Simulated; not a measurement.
AgI, charge +1, doublet, geometry from GFN2-xTB (such geometries of metal compounds can be far from the true shape) (the multiplicity is a formal guess) (all electrons, no relativity).

Input for the program:
Input:
```yaml
crystal:
  periodic: [false, false, false]
  atoms:
    - {symbol: Ag, position_ang: [-0.00000000, -0.00000000, -1.41075553]}
    - {symbol: I, position_ang: [0.00000000, 0.00000000, 1.25104736]}
basis:
  gaussian:
    orbitals: 3-21G.json
hamiltonian:
  xc: pbe
total_charge: 1
magnetization: {spin_polarized: true, initial_magnetization: 1}
```
The basis file holds 3-21G in the JSON format of the Basis Set Exchange.

Problem. Predict the total energy from PBE/3-21G.

Solution. -12065.4640 Eh

Problem. Give the <S^2> at the level PBE/3-21G.

Solution. 0.751

Problem. What number of basis functions does PBE/3-21G give, with Cartesian d functions (six per shell)?

Solution. 72
